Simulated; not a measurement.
Harmonic frequencies (cm⁻¹) at PBE0-D4/def2-TZVP from the program: 26, 45, 64, 102, 180, 232, 261, 499, 567, 656, 682, 725, 735, 760, 861, 905, 954, 955, 978, 1116, 1166, 2223, 2229, 2240, 2247, 2597, 2690.

Each molecule was computed in one conformer, which needn't be the lowest.

(1) Which molecule is it?
A. `BSCO`
B. `[NH2][Sb]1[CH2][SiH]1Cl`
C. `N[AsH]S`
D. `B[SiH](Cl)O[SiH3]`

Answers

(1) D.

Wall-clock times of runs on species here: PBE0-D4/def2-TZVP vibrational analysis (4 runs), 91 s to 3 min each. They ran on 2 to 4 threads of Arm Neoverse V1 or Arm Neoverse V2 (where recorded). Some shared hosts; development build.
